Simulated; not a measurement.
The numbers below are computed, except where a source is named.
The thorium ion Th+, 89 electrons, occupied as [Rn] 5f(5/2: 1, 7/2: 0) 7s2 (not the ground configuration).

Code: a radial shooting solver on a logarithmic mesh with Libxc functionals. Model: Dirac Kohn-Sham, relativistic LDA (MacDonald-Vosko exchange, VWN5 correlation), spin-unpolarised, spherical densities, finite nucleus; Fermi nuclear charge, rms radius 5.7848 fm.

Energy parts (eV):
| part | energy |
|---|---|
| total | -719642.91 |
| kinetic | 866141.93 |
| electron-nucleus | -1844797.20 |
| Hartree | 269431.83 |
| exchange-correlation | -10419.48 |

Orbitals (lengths in bohr, moments of r in powers of bohr; r(90%) holds 90 % of the orbital's charge):
orbital,occ.,eigenvalue (eV),r(90%),small-component weight
1s1/2,2,-108820.3,0.0262,1.20e-01
2s1/2,2,-20181.96,0.0928,2.82e-02
2p1/2,2,-19474.00,0.0805,2.83e-02
2p3/2,4,-16094.18,0.0936,2.42e-02
3s1/2,2,-5062.998,0.225,9.65e-03
3p1/2,2,-4736.149,0.217,9.61e-03
3p3/2,4,-3961.077,0.242,8.40e-03
3d3/2,4,-3431.232,0.217,8.30e-03
3d5/2,6,-3271.077,0.223,7.99e-03
4s1/2,2,-1274.012,0.477,3.47e-03
4p1/2,2,-1126.739,0.481,3.38e-03
4p3/2,4,-926.5979,0.531,2.90e-03
4d3/2,4,-688.2295,0.541,2.70e-03
4d5/2,6,-650.9744,0.557,2.58e-03
4f5/2,6,-336.7261,0.572,2.25e-03
4f7/2,8,-327.1854,0.580,2.20e-03
5s1/2,2,-283.0942,0.990,1.09e-03
5p1/2,2,-226.6986,1.04,9.99e-04
5p3/2,4,-180.5846,1.16,8.40e-04
5d3/2,4,-97.7141,1.34,6.53e-04
5d5/2,6,-90.9339,1.38,6.18e-04
5f5/2,1,-8.7386,2.73,2.34e-04
5f7/2,0,-8.1393,2.83,2.22e-04
6s1/2,2,-50.1524,2.21,2.61e-04
6p1/2,2,-34.1111,2.51,2.07e-04
6p3/2,4,-26.5688,2.84,1.63e-04
7s1/2,2,-9.6961,5.46,4.44e-05

The highest occupied level is 5f5/2 at -8.739 eV. Summed over all electrons, <r^2> = 86.43 bohr^2, which gives a Langevin (diamagnetic) susceptibility term of -68.5 x 10^-6 cm^3/mol. The electron density at the nucleus is 5.126e+06 e/bohr^3. The density falls to 0.001 e/bohr^3 at r = 5.08 bohr.

Cost: the run behind this needed 0.15 s on one thread (processor not recorded).
